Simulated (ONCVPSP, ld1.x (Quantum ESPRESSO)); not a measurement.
## Pseudopotentials across the periodic table

Generated with ld1.x 7.5 (TM, RRKJ, ultrasoft, PAW), atompaw 4.2 or ONCVPSP 4.0.1. The cutoff is in Ry: for ld1.x and atompaw files where the sum of valence levels is converged to 10 mRy in a Bessel basis, for ONCV files where the hardest occupied wave has 1 mHa per electron of residual kinetic energy. The error is the largest all-electron minus pseudo excitation energy over each file’s own test configurations (ionisations up to +4, promotions, holes and added fractions of an electron), all of which were solved. The labels leave out finer settings (local radius, basis sizes, second energies), which also bear on the numbers. Spin-polarised tests are not counted. The rows are a selection from randomly drawn settings: files with unsolved tests, undetermined cutoffs or missed reference levels are left out.

A true bound ghost makes a file unfit for plane-wave use even where its test errors are small: the radial tests pick states by their node count and pass the ghost by.

```csv
element,potential,cutoff (Ry),largest error (meV),bound ghosts
Cl,"ONCV, LDA (Perdew-Wang 92), scalar-relativistic, rc 0.65/0.80 (sp), local smoothed, core correction yes, reference 2s2 2p6 3s2 3p4, qcut 15.6/21.1, projectors 2/3",312,+4.5,none
Sc,"ONCV, PBE, scalar-relativistic, rc 2.05/1.75/2.85/2.65 (spdf), local smoothed, core correction no, reference 3s2 3p6 3d1 4s1, qcut 4.5/7/5.2/4.3, projectors 2/2/2/2",33,+574,none
Ce,"ONCV, LDA (Perdew-Zunger), scalar-relativistic, rc 2.35/1.80/1.40/1.40 (spdf), local smoothed, core correction no, reference 4d10 4f1 5s2 5p6 5d1 6s2, qcut 4.3/4.2/12.9/11.2, projectors 2/2/2/2",117,-5.8,s
Tm,"ONCV, LDA (Perdew-Zunger), fully relativistic, rc 2.15/1.65/3.10/2.80 (spdf), local smoothed, core correction yes, reference 5s2 5p6 5d1 6s0.5, qcut 4.3/5.1/4.9/3.7, projectors 2/2/2/1",44,+6.3,s
Pt,"ONCV, PBE, scalar-relativistic, rc 2.65/1.10/1.35 (spd), local smoothed, core correction yes, reference 5p6 5d9.5 6s0.5, qcut 2.6/7/7.6, projectors 2/2/3",289,-15,s
Pu,"ONCV, PBEsol, scalar-relativistic, rc 2.70/1.95/2.80/1.30 (spdf), local smoothed, core correction yes, reference 5f6 6s2 6p6 7s1.5, qcut 3.8/4.4/3.6/7.4, projectors 2/2/2/2",237,-13,"s, p"
```

Q: Fill in the row for Yb: RRKJ, PBE, scalar-relativistic, rc 3.25/3.35/2.55 (spd), local s, core correction yes, reference 5d1 6s1.75 6p0.

A: cutoff 18 Ry, largest error -30 meV, bound ghosts: none.

Cost: 7 timed runs behind this took 4.7 to 9.5 s of wall time each (median 6.5 s), on one thread (processor not recorded).
